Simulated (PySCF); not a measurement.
## Calculated properties of Cu(py)(CF3) (`F[C](F)(F)[Cu]<-[n]1ccccc1`)

Cu(py)(CF3), C₆H₅CuF₃N (singlet state).
Geometry (PBE0-D3(BJ)/def2-SVP, Å), atoms numbered from 1 in this order:
```xyz
16
C6H5CuF3N angstrom
Cu     0.0190    0.0323   -1.8315
N     -0.0118   -0.0162    0.1045
C     -0.5534    0.9916    0.8030
C     -0.5882    1.0003    2.1920
C     -0.0385   -0.0765    2.8832
C      0.5249   -1.1226    2.1566
C      0.5173   -1.0530    0.7691
H     -0.9729    1.8164    0.2215
H     -1.0417    1.8424    2.7174
H     -0.0499   -0.1006    3.9753
H      0.9675   -1.9874    2.6536
H      0.9483   -1.8518    0.1604
C      0.0546    0.1031   -3.7691
F     -1.0176   -0.4818   -4.3695
F      1.1336   -0.5021   -4.3361
F      0.0744    1.3720   -4.2642
```

From PBE0-D3(BJ)/def2-SVP geometry optimisation, gas phase (PySCF):

* Rotational constants A, B, C: 2.928, 0.374, 0.352 GHz

From CAM-B3LYP/def2-SVPD ground state and vertical TDDFT (core frozen in the response) (PySCF):

* Dipole moment: 11.65 D
* HOMO energy: -7.66 eV
* LUMO energy: -1.32 eV
* HOMO–LUMO gap: 6.34 eV
* Lowest singlet excitation: 3.77 eV (329 nm, f = 0.003)
* Lowest triplet excitation (Tamm–Dancoff): 3.68 eV
* Static isotropic polarisability: 100.4 au
* Electronic spatial extent ⟨r²⟩ about the centre of nuclear charge: 2883 bohr²

B3LYP/pcSseg-1 (pcSseg-2 on Cu) ground state and GIAO shieldings, non-relativistic (PySCF):

- 13C chemical shifts (computed TMS as zero) by class: 156.0 (C3/C7), 154.4 (C13), 146.0 (C5), 131.7 (C4/C6) ppm
- 1H chemical shifts (computed TMS as zero) by class: 8.56 (H8/H12), 7.87 (H10), 7.42 (H9/H11) ppm

From PBE/pcJ-1 Cu:pcSseg-1 indirect spin-spin coupling, non-relativistic, gas phase; spin–dipole term left out for some pairs (PySCF):

* Largest of the computed one-bond spin–spin couplings (means over like bonds): 19F–13C -448.3 (F14–C13 and 2 like it), 13C–1H +178.8 (C3–H8 and 1 like it), 13C–1H +162.0 (C4–H9 and 1 like it), 13C–1H +159.1 (C5–H10) Hz

Monoisotopic mass from the formula: 210.9670 u.

The rotational constants make it an asymmetric top with κ = (2B − A − C)/(A − C) = -0.98, nearer the prolate limit (−1). In wavenumbers S1 is 30400 cm⁻¹ (1 eV = 8065.54 cm⁻¹). No computed singlet falls in the visible range (750 to 380 nm, 1.65 to 3.26 eV); S1 lies 0.51 eV above its blue end. The principal polarisabilities are 68.9, 102.4 and 130.1 au; their mean is the isotropic value. In atomic units the dipole is 4.59 e·bohr (1 au = 2.5417 D).

For the TDDFT job (CAM-B3LYP/def2-SVPD), on 2 threads of an AMD EPYC 9R45, shared host with 96 logical CPUs at a one-minute load of 59, this took 83 s wall, 3.0 min CPU (grids of density and orbitals included) and 1.9 GiB of memory at its peak.
